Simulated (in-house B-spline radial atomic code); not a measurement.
Atomic self-consistent-field run: Ra⁸⁺. Method: scalar-relativistic (X2C) r2SCAN0, spin-polarised, spherical fractional occupations, Fermi nucleus of rms radius 5.7211 fm. Calculated with a radial B-spline atomic code at the basis-set limit.

Command:
```bash
python run_scf.py task.json out
```
Settings (nuclear radius in fm, mass in u):
```
Z                88
configuration    [Xe] 4f14 5d10 6s2
hamiltonian      x2c
method           r2scan0
spin_polarised   True
nucleus          fermi
rms_radius       5.7211
atomic_mass      226.02541
speed_of_light   137.035999084
```

Output (hartree, bohr):
```
 radial grid: 67 intervals, B-splines of order 8, outer radius 22.069 bohr

 iter        energy (Eh)    residual
    1      -24966.824333    2.21e-01
    2      -24966.843578    2.61e-03
    3      -24966.843592    1.38e-03
    4      -24966.843594    6.81e-04
    5      -24966.843595    3.33e-05
    6      -24966.843595    4.68e-06
    7      -24966.843595    2.01e-06
    8      -24966.843595    3.30e-07

 total energy                    -24966.84359
 kinetic                           29915.0737
 electron-nucleus                 -63599.9712
 Hartree                            9162.3044
 exact exchange                     -109.5146
 exchange-correlation               -334.7358

 orbital      occ     eigenvalue          <r>       <r^2>       <1/r>       r_max
 1s up      1.000     -3825.1295    0.0136513 0.000267265     129.437    0.007731
 1s down    1.000     -3825.1295    0.0136513 0.000267265     129.437    0.007731
 2s up      1.000      -708.1785    0.0602136  0.00436738     30.7975     0.05143
 2s down    1.000      -708.1785    0.0602136  0.00436738     30.7975     0.05143
 2p up      3.000      -601.3748    0.0556258  0.00380751     23.3416     0.04283
 2p down    3.000      -601.3748    0.0556258  0.00380751     23.3416     0.04283
 3s up      1.000      -179.5057     0.157051   0.0283861      10.947      0.1459
 3s down    1.000      -179.5057     0.157051   0.0283861      10.947      0.1459
 3p up      3.000      -149.1487     0.159907   0.0297918     8.99667       0.147
 3p down    3.000      -149.1487     0.159907   0.0297918     8.99667       0.147
 3d up      5.000      -119.1013      0.14626   0.0250289      8.1917      0.1204
 3d down    5.000      -119.1013      0.14626   0.0250289      8.1917      0.1204
 4s up      1.000       -47.3514      0.34362    0.133377      4.5796      0.3264
 4s down    1.000       -47.3514      0.34362    0.133377      4.5796      0.3264
 4p up      3.000       -37.2831     0.366752    0.152918     3.88994      0.3453
 4p down    3.000       -37.2831     0.366752    0.152918     3.88994      0.3453
 4d up      5.000       -25.9461     0.383733    0.169667     3.45798      0.3505
 4d down    5.000       -25.9461     0.383733    0.169667     3.45798      0.3505
 5s up      1.000       -12.7642     0.733778    0.601679     1.95054      0.6907
 5s down    1.000       -12.7642     0.733778    0.601679     1.95054      0.6907
 5p up      3.000        -9.7022     0.821025    0.755995     1.65183      0.7629
 5p down    3.000        -9.7022     0.821025    0.755995     1.65183      0.7629
 4f up      7.000       -13.9299     0.387397    0.176779      3.0865      0.3089
 4f down    7.000       -13.9299     0.387397    0.176779      3.0865      0.3089
 5d up      5.000        -6.1394     0.974245     1.07457     1.34838      0.8761
 5d down    5.000        -6.1394     0.974245     1.07457     1.34838      0.8761
 6s up      1.000        -4.4860      1.53034     2.59704    0.879572       1.456
 6s down    1.000        -4.4860      1.53034     2.59704    0.879572       1.456
```


One-electron X2C: radii and densities carry no picture-change correction, so inner-shell <1/r> comes out high (for 1s by about 2 % at Z = 33, 5 % at 54, 10 % at 75, 30 % at 118) and <r> low.

Timing: the run behind this took 0.31 s of wall time on one thread (processor not recorded).
